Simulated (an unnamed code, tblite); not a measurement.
Cost and result up the ladder for Co(C5H4SeMe)(CO)2 (C8H7CoO2Se) (19 atoms). Total charge 0; singlet. Geometry: PBE-D4/def2-SVP.

```xyz
19

Co   -1.4835    0.1843    0.4810
C     0.3696   -0.0451   -0.3958
Se    0.7449    0.0908   -2.2730
C     2.6871   -0.1850   -2.1116
C     0.0473   -1.2629    0.3101
C    -0.1599   -0.9038    1.6710
C     0.0992    0.5224    1.8264
C     0.4410    1.0508    0.5584
H     3.0968   -0.1221   -3.1383
H     2.9035   -1.1844   -1.6893
H     3.1395    0.6060   -1.4848
H    -0.0475   -2.2565   -0.1411
H    -0.4566   -1.5833    2.4796
H     0.0220    1.0825    2.7658
H     0.6852    2.0898    0.3108
C    -2.8989    0.1545    1.4725
O    -3.8456    0.1321    2.1499
C    -2.3737    0.6584   -0.9214
O    -2.9705    0.9716   -1.8702
```

The unnamed code on 2 threads of AMD EPYC 7R13 on a shared host and a share (18 GiB) of an NVIDIA H100 80GB HBM3; xTB runs through tblite. Times are rough, summed over both states, and most runs start from the orbitals of an earlier one. No level here is sound enough to serve as a yardstick. The other state is a triplet at its own geometry.

The xTB rows come from tblite. Correlated methods freeze 24 core orbitals; core or outer-core shells of Co, Se are correlated, in sets that lack core-valence functions. Single mean-field runs in def2-TZVP are fitted with def2-universal-jkfit.

Run but left out: HF/def2-TZVP, MP2/def2-TZVP (singlet: restricted singlet, unstable towards broken spin symmetry).

Correlated methods converge slowly with the basis.

xTB has no spin-polarisation term.

```json
{"level": "GFN2-xTB", "functions": "65", "wall time": "–", "triplet − singlet (eV)": "1.73", "remarks": "–"}
{"level": "GFN1-xTB", "functions": "72", "wall time": "–", "triplet − singlet (eV)": "1.64", "remarks": "–"}
{"level": "LDA (SPW92)/def2-TZVP", "functions": "445", "wall time": "7.6 s", "triplet − singlet (eV)": "1.65", "remarks": "restricted SCF unstable in HF (singlet)"}
{"level": "PBE-D4/def2-TZVP (with forces)", "functions": "445", "wall time": "10 s", "triplet − singlet (eV)": "1.20", "remarks": "restricted SCF unstable in HF (singlet)"}
{"level": "r2SCAN-D4/def2-TZVP", "functions": "445", "wall time": "11 s", "triplet − singlet (eV)": "0.90", "remarks": "restricted SCF unstable in HF (singlet)"}
{"level": "PBE0-D4/def2-TZVP (with forces)", "functions": "445", "wall time": "11 s", "triplet − singlet (eV)": "0.61", "remarks": "restricted SCF unstable in HF (singlet)"}
{"level": "ωB97X-V/def2-TZVP", "functions": "445", "wall time": "15 s", "triplet − singlet (eV)": "0.73", "remarks": "restricted SCF unstable in HF (singlet)"}
{"level": "ωB97M-V/def2-TZVP", "functions": "445", "wall time": "17 s", "triplet − singlet (eV)": "0.62", "remarks": "restricted SCF unstable in HF (singlet)"}
{"level": "RPA@PBE/def2-TZVP", "functions": "445", "wall time": "19 s", "triplet − singlet (eV)": "1.12", "remarks": "restricted SCF unstable in HF (singlet)"}
```
